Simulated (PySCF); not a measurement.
# Rn⁺ (radon, charge +1) across methods

[Xe] 4f14 5d10 6s1 6p5 7s1, high-spin 4P determinant (an excited configuration). Calculation: PySCF 2.14, in aug-cc-pwCVTZ-PP with ECP60MDF (8s7p6d4f1g, 96 functions); a scalar-relativistic core potential.

```json
{"method": "r2SCAN", "E (hartree)": "-287.4393", "mean ε 6p α (eV)": "-20.766", "mean ε 6p β (eV)": "-18.935", "mean ε 7s α (eV)": "-7.592", "Σ⟨r²⟩ (bohr²)": "73.28", "⟨S²⟩": "3.758"}
{"method": "BLYP", "E (hartree)": "-287.3034", "mean ε 6p α (eV)": "-19.948", "mean ε 6p β (eV)": "-18.690", "mean ε 7s α (eV)": "-7.481", "Σ⟨r²⟩ (bohr²)": "73.58", "⟨S²⟩": "3.752"}
{"method": "PBE0", "E (hartree)": "-287.3284", "mean ε 6p α (eV)": "-21.660", "mean ε 6p β (eV)": "-19.659", "mean ε 7s α (eV)": "-8.134", "Σ⟨r²⟩ (bohr²)": "73.26", "⟨S²⟩": "3.754"}
{"method": "B97-3", "E (hartree)": "-287.3604", "mean ε 6p α (eV)": "-21.687", "mean ε 6p β (eV)": "-19.657", "mean ε 7s α (eV)": "-8.024", "Σ⟨r²⟩ (bohr²)": "73.60", "⟨S²⟩": "3.756"}
{"method": "TPSSh", "E (hartree)": "-287.2394", "mean ε 6p α (eV)": "-20.826", "mean ε 6p β (eV)": "-19.111", "mean ε 7s α (eV)": "-7.668", "Σ⟨r²⟩ (bohr²)": "72.91", "⟨S²⟩": "3.754"}
{"method": "PBE", "E (hartree)": "-287.3529", "mean ε 6p α (eV)": "-20.184", "mean ε 6p β (eV)": "-18.734", "mean ε 7s α (eV)": "-7.625", "Σ⟨r²⟩ (bohr²)": "73.03", "⟨S²⟩": "3.753"}
{"method": "UHF", "E (hartree)": "-286.18125", "mean ε 6p α (eV)": "-25.231", "mean ε 6p β (eV)": "-21.196", "mean ε 7s α (eV)": "-9.201", "Σ⟨r²⟩ (bohr²)": "75.42", "⟨S²⟩": "3.762"}
{"method": "BHandHLYP", "E (hartree)": "-287.2111", "mean ε 6p α (eV)": "-22.899", "mean ε 6p β (eV)": "-20.507", "mean ε 7s α (eV)": "-8.466", "Σ⟨r²⟩ (bohr²)": "74.26", "⟨S²⟩": "3.755"}
```

Q: Estimate the same row for LDA.

A: E (hartree) = -286.9865; mean ε 6p α (eV) = -20.361; mean ε 6p β (eV) = -19.021; mean ε 7s α (eV) = -7.811; Σ⟨r²⟩ (bohr²) = 73.23; ⟨S²⟩ = 3.752.

Energies and moments cover only the electrons outside the core potential. Spin-orbit coupling, absent here, splits the open shell strongly. The outer electron is Rydberg-like, and this basis confines it to a smaller radius and binds it less than a complete one would.
